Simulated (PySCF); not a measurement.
C₃H₇ClSi₂.
Cartesian coordinates in Å at the PBE0-D3(BJ)/def2-SVP level; atoms count from 1:
```
atom  x, y, z in Å
Cl1    2.579   -0.859   -0.205
C2     1.107   -0.125    0.369
C3    -0.070   -0.764    0.244
C4    -1.378   -0.195    0.715
Si5   -1.146    1.545    1.487
Si6    1.167    1.584    1.166
H7    -0.086   -1.757   -0.226
H8    -2.091   -0.147   -0.127
H9    -1.842   -0.877    1.449
H10   -1.907    2.586    0.731
H11   -1.586    1.574    2.915
H12    2.015    1.578    2.396
H13    1.704    2.605    0.218
```

The closed-shell ground state was solved at several levels (PySCF, density fitting, gas phase, non-relativistic).

```json
{"level": "BP86/pcSseg-1", "basis functions": "158", "total energy (Eh)": "-1157.7501", "HOMO (eV)": "-6.25", "LUMO (eV)": "-1.66", "gap (eV)": "4.59", "dipole (D)": "1.99"}
{"level": "PBE0/aug-cc-pVDZ", "basis functions": "213", "total energy (Eh)": "-1157.1775", "HOMO (eV)": "-7.25", "LUMO (eV)": "-0.68", "gap (eV)": "6.57", "dipole (D)": "2.06"}
{"level": "HF/pcSseg-1", "basis functions": "158", "total energy (Eh)": "-1154.9370", "HOMO (eV)": "-9.70", "LUMO (eV)": "2.97", "gap (eV)": "12.67", "dipole (D)": "2.49"}
{"level": "BLYP/pcSseg-1", "basis functions": "158", "total energy (Eh)": "-1157.5784", "HOMO (eV)": "-5.95", "LUMO (eV)": "-1.37", "gap (eV)": "4.58", "dipole (D)": "1.92"}
{"level": "mPW1PW91/pcSseg-1", "basis functions": "158", "total energy (Eh)": "-1157.6598", "HOMO (eV)": "-7.30", "LUMO (eV)": "-0.65", "gap (eV)": "6.65", "dipole (D)": "2.14"}
{"level": "PBE0/STO-3G", "basis functions": "49", "total energy (Eh)": "-1144.1030", "HOMO (eV)": "-5.06", "LUMO (eV)": "3.15", "gap (eV)": "8.21", "dipole (D)": "2.86"}
{"level": "wB97X-D/pcSseg-1", "basis functions": "158", "total energy (Eh)": "-1157.5913", "HOMO (eV)": "-9.09", "LUMO (eV)": "1.13", "gap (eV)": "10.22", "dipole (D)": "2.23"}
{"level": "PBE0/pcSseg-0", "basis functions": "80", "total energy (Eh)": "-1155.6824", "HOMO (eV)": "-7.36", "LUMO (eV)": "-0.54", "gap (eV)": "6.82", "dipole (D)": "2.31"}
{"level": "PBE0/pcSseg-1", "basis functions": "158", "total energy (Eh)": "-1157.1039", "HOMO (eV)": "-7.28", "LUMO (eV)": "-0.64", "gap (eV)": "6.64", "dipole (D)": "2.12"}
{"level": "LDA/pcSseg-1", "basis functions": "158", "total energy (Eh)": "-1152.7645", "HOMO (eV)": "-6.28", "LUMO (eV)": "-1.75", "gap (eV)": "4.53", "dipole (D)": "2.00"}
{"level": "PBE0/6-31G*", "basis functions": "110", "total energy (Eh)": "-1157.1013", "HOMO (eV)": "-7.10", "LUMO (eV)": "-0.33", "gap (eV)": "6.77", "dipole (D)": "2.14"}
{"level": "KT2/pcSseg-1", "basis functions": "158", "total energy (Eh)": "-1168.2353", "HOMO (eV)": "-6.17", "LUMO (eV)": "-1.55", "gap (eV)": "4.62", "dipole (D)": "2.00"}
```

Q: What might BHandHLYP/pcSseg-1 (158 basis functions) give for the same quantities?

A: Total energy -1157.5563 Eh, HOMO -8.23 eV, LUMO 0.47 eV, gap 8.70 eV, dipole 2.25 D.

Q: Over all these levels, which gives the widest orbital gap and which the narrowest?

A: HF/pcSseg-1 (Hartree–Fock, all exact exchange) has the widest, 12.67 eV, and LDA/pcSseg-1 (LDA) the narrowest, 4.53 eV. The two share the basis. From the narrowest to the widest the HOMO moves by -3.42 eV and the LUMO by +4.72 eV.

Q: How much does the basis alone move the frontier levels among the 5 PBE0 rows?

A: The HOMO by 2.30 eV and the LUMO by 3.83 eV. By rising basis size (HOMO, LUMO in eV): STO-3G -5.06, 3.15; pcSseg-0 -7.36, -0.54; 6-31G* -7.10, -0.33; pcSseg-1 -7.28, -0.64; aug-cc-pVDZ -7.25, -0.68.

Q: In the pcSseg-1 basis, how does the gap go with the fixed share of exact exchange?

A: LDA (0 %) 4.53 eV; BLYP (0 %) 4.58 eV; BP86 (0 %) 4.59 eV; KT2 (0 %) 4.62 eV; PBE0 (25 %) 6.64 eV; mPW1PW91 (25 %) 6.65 eV; BHandHLYP (50 %) 8.70 eV; HF (100 %) 12.67 eV. Each rise in the share widens the gap here.

Q: How far do the dipole and the HOMO energy spread over the levels?

A: The dipole runs from 1.92 to 2.86 D (mean 2.19 D) and the HOMO from -9.70 to -5.06 eV.

Note: wB97X-D ran without an empirical dispersion term, which enters the total energy and its gradient alone.

Time and hardware: 13 timed runs behind this (inputs of 13 atoms) took 3.3 to 23 s of wall time each (median 16 s), on one thread of Intel Xeon 6975P-C. For example: PBE0/STO-3G NMR shielding, 3.3 s; HF/pcSseg-1 NMR shielding, 5.7 s; PBE0/pcSseg-1 NMR shielding, 15 s; BP86/pcSseg-1 NMR shielding, 16 s; BHandHLYP/pcSseg-1 NMR shielding, 18 s; wB97X-D/pcSseg-1 NMR shielding, 23 s. This isn't a like-for-like benchmark. The hosts were shared with other jobs.
